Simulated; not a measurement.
Ce IX, 50 electrons, occupied as [Kr] 4d10 5s2 5p2 (the NIST ground configuration).

All-electron calculation, Dirac Kohn-Sham, LDA (Slater exchange, Perdew-Wang correlation), spin-unpolarised, spherical densities, finite nucleus; open shells fill j = l - 1/2 first; Fermi nuclear charge, rms radius 4.8771 fm. Program: a radial shooting solver on a logarithmic mesh with Libxc functionals.

Energy parts (hartree):
part                       energy
total                  -8842.7506
kinetic                 9485.5432
electron-nucleus      -21338.0471
Hartree                 3209.2880
exchange-correlation    -199.5347

Orbitals (lengths in bohr, moments of r in powers of bohr; r(90%) holds 90 % of the orbital's charge):
orbital	occ.	eigenvalue (hartree)	<r>	<r^2>	r(90%)	<r^4>
1s1/2	2	-1481.165	0.02459	0.0008221	0.0443	1.781e-06
2s1/2	2	-240.6319	0.1048	0.01302	0.163	0.0002930
2p1/2	2	-227.5416	0.08798	0.009542	0.145	0.0001841
2p3/2	4	-211.1504	0.09418	0.01080	0.153	0.0002295
3s1/2	2	-55.10323	0.2786	0.08883	0.409	0.01196
3p1/2	2	-49.54465	0.2683	0.08364	0.403	0.01112
3p3/2	4	-46.32407	0.2804	0.09119	0.420	0.01313
3d3/2	4	-36.56181	0.2514	0.07461	0.394	0.01004
3d5/2	6	-35.86952	0.2552	0.07674	0.399	0.01057
4s1/2	2	-14.37477	0.6339	0.4534	0.910	0.2978
4p1/2	2	-12.30007	0.6510	0.4818	0.946	0.3449
4p3/2	4	-11.59012	0.6776	0.5214	0.984	0.4034
4d3/2	4	-8.16277	0.7245	0.6064	1.08	0.5843
4d5/2	6	-8.03575	0.7334	0.6212	1.10	0.6125
4f5/2	0	-4.10422	0.8803	0.9327	1.42	1.673
4f7/2	0	-4.08770	0.8848	0.9419	1.42	1.704
5s1/2	2	-5.03492	1.372	2.096	1.93	6.094
5p1/2	2	-4.36085	1.466	2.399	2.07	8.052
5p3/2	0	-4.20687	1.514	2.557	2.14	9.118
6s1/2	0	-2.51254	2.504	6.965	3.47	65.04

The highest occupied level is 5p1/2 at -118.66 eV. The density falls to 0.001 e/bohr^3 at r = 2.77 bohr. For comparison, the ionisation energy in NIST's Atomic Spectra Database is 125 eV (theoretical). In exact Kohn-Sham theory the highest level is minus the ionisation energy, but local and semilocal functionals leave it too shallow, through self-interaction and a potential that decays too fast; potentials with the right tail come closer.

Beside tabulated values, note that spin-unpolarised runs miss the spin-polarisation part of the exchange energy of open shells.

Cost: the run behind this took 0.12 s on one thread (processor not recorded).
